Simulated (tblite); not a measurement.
C7H11BO.
Geometry (GFN2-xTB, Å), atoms numbered from 1 in this order:
```xyz
20
C7H11BO angstrom
C     -1.5664    2.7191    0.5126
C     -1.0048    1.7042    0.8105
C     -0.3421    0.4612    1.1516
C     -1.3498   -0.7078    1.1863
C     -1.4406   -1.2181   -0.2532
C     -0.0058   -1.1867   -0.8045
B      0.6716    0.0367   -0.0261
O      1.8324    0.6442   -0.2087
C      2.7714    0.3534   -1.2150
H     -2.0535    3.6158    0.2700
H      0.1322    0.6001    2.1271
H     -2.3234   -0.4006    1.5696
H     -0.9563   -1.4956    1.8319
H     -2.0628   -0.5343   -0.8333
H     -1.8884   -2.2117   -0.3026
H      0.5046   -2.1204   -0.5504
H     -0.0040   -1.1173   -1.8933
H      3.7147    0.0786   -0.7379
H      2.9260    1.2528   -1.8149
H      2.4400   -0.4627   -1.8604
```

Calculated harmonic vibrations of the isolated species, GFN2-xTB (tblite), most abundant isotopes, no scaling. The method is semi-empirical: single wavenumbers can be off by several per cent or more. One conformer, not necessarily the lowest.

Harmonic wavenumbers (cm⁻¹): 56.9, 65.2, 84.0, 139.5, 180.0, 200.0, 243.6, 320.2, 362.6, 414.0, 465.9, 530.7, 580.1, 629.1, 666.2, 743.2, 788.2, 842.4, 920.3, 967.2, 993.1, 1017.8, 1027.0, 1066.3, 1097.3, 1115.6, 1128.5, 1131.7, 1145.3, 1179.0, 1228.1, 1250.3, 1267.6, 1312.3, 1327.1, 1367.5, 1425.5, 1468.0, 1470.4, 1474.4, 1483.7, 1497.6, 2284.6, 2939.7, 2946.8, 2966.9, 2969.1, 2970.4, 2980.8, 2981.1, 2982.7, 2990.5, 2995.4, 3393.4.

A = 2107, B = 1338, C = 949.7 MHz; mass 122.090 u (most abundant isotopes); point group C1, symmetry number 1.

Question: Zero-point energy?

Answer: Half the sum of the wavenumbers: 36037 cm⁻¹ = 103.04 kcal/mol.

Question: Give the ideal-gas entropy at 200 K and 1 bar in the rigid-rotor, harmonic-oscillator model (classical rotation).

Answer: Translation 38.36, rotation 27.98, vibration 19.38: S = 85.7 cal/(mol K).

Question: And Cp and H(200 K) − H(0)?

Answer: Cp = 28.43 cal/(mol K), of which vibrations give 20.48 (their classical limit is 54 R = 107.3); H(200 K) − H(0) = 3.70 kcal/mol without the zero-point energy, 2.11 from vibrations.

Question: What must be added to the electronic energy to get the Gibbs energy at 200 K and 1 bar?

Answer: ZPE + [H(200 K) − H(0)] − T·S = 103.04 + 3.70 − 17.14 = 89.60 kcal/mol.

Question: Blend soft modes into free rotors: weight 1/[1 + (100 cm⁻¹/ν̃)⁴] for the oscillator and the rest for a rotor with moment μB/(μ + B), μ = h/(8π²ν), B = 10⁻⁴⁴ kg m². What vibrational entropy results?

Answer: 17.99 cal/(mol K) in place of 19.38, which changes −T·S at 200 K by +0.28 kcal/mol.

Hindered rotation and anharmonicity are outside this model. Other conformers, if any are populated, would add a mixing term that is left out. The structure is chiral; the term R ln 2 for an equal mix with its mirror image is left out.

Cost: the GFN2-xTB harmonic vibrations run behind this (20 atoms in its input) took 1.2 s of wall time on one thread of Arm Neoverse N1. The host was shared, so the time is rough.
